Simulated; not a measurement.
Q: Isoelectronic series with 76 electrons, each ion in its NIST ground configuration. Method: Dirac Kohn-Sham, PBE, spin-unpolarised, spherical densities, point nucleus; open shells are shared between the two j in proportion to 2j + 1; computed with a radial shooting solver on a logarithmic mesh with Libxc functionals. Total energies (hartree) and orbital eigenvalues (eV) (* marks an orbital that is empty in some or all of the ions):

| ion | configuration | E (hartree) | 5d5/2 | 6s1/2* | 5d3/2 | 5p3/2 |
|---|---|---|---|---|---|---|
| Os | [Xe] 4f14 5d6 6s2 | -17281.7723 | -5.8536 | -6.1539 | -6.9008 | -47.4621 |
| Ir+ | [Xe] 4f14 5d7 6s1 | -17857.6645 | -14.8274 | -13.5693 | -16.0934 | -59.3148 |
| Pt2+ | [Xe] 4f14 5d8 | -18445.6856 | -25.2780 | -22.1300 | -26.7825 | -72.7309 |
| Au3+ | [Xe] 4f14 5d8 | -19045.7249 | -39.8691 | -33.2537 | -41.7186 | -91.0889 |
| Hg4+ | [Xe] 4f14 5d8 | -19657.9297 | -56.2919 | -45.7277 | -58.5158 | -111.3410 |
| Tl5+ | [Xe] 4f14 5d8 | -20282.4166 | -74.3654 | -59.4458 | -76.9941 | -133.2862 |
| Pb6+ | [Xe] 4f14 5d8 | -20919.3145 | -93.9723 | -74.3401 | -97.0375 | -156.7991 |
| Bi7+ | [Xe] 4f14 5d8 | -21568.7630 | -115.0311 | -90.3642 | -118.5660 | -181.7955 |
| Po8+ | [Xe] 4f14 5d8 | -22230.9115 | -137.4828 | -107.4856 | -141.5218 | -208.2162 |
| At9+ | [Xe] 4f14 5d8 | -22905.9187 | -161.2827 | -125.6809 | -165.8618 | -236.0176 |
| Rn10+ | [Xe] 4f14 5d8 | -23593.9531 | -186.3960 | -144.9333 | -191.5527 | -265.1668 |
| Fr11+ | [Xe] 4f14 5d8 | -24295.1928 | -212.7951 | -165.2305 | -218.5684 | -295.6383 |
| Ra12+ | [Xe] 4f14 5d8 | -25009.8259 | -240.4576 | -186.5641 | -246.8879 | -327.4119 |
| Ac13+ | [Xe] 4f14 5d8 | -25738.0510 | -269.3647 | -208.9285 | -276.4944 | -360.4715 |
| Th14+ | [Xe] 4f14 5d8 | -26480.0777 | -299.5011 | -232.3203 | -307.3738 | -394.8040 |
| Pa15+ | [Xe] 4f14 5d8 | -27236.1273 | -330.8535 | -256.7385 | -339.5148 | -430.3987 |
| U16+ | [Xe] 4f14 5d8 | -28006.4332 | -363.4107 | -282.1834 | -372.9078 | -467.2469 |
| Np17+ | [Xe] 4f14 5d8 | -28791.2422 | -397.1630 | -308.6571 | -407.5448 | -505.3414 |
| Pu18+ | [Xe] 4f14 5d8 | -29590.8151 | -432.1020 | -336.1629 | -443.4192 | -544.6763 |

Estimate the row of Am19+ ([Xe] 4f14 5d8).

A: E (hartree) -30405.4279; 5d5/2 -468.2203; 6s1/2* -364.7054; 5d3/2 -480.5255; 5p3/2 -585.2466.

Timing: 20 timed runs behind this took 0.17 to 2.6 s of wall time each (median 0.17 s), on one thread of Arm Neoverse V2. The hosts were shared, so the times are rough.
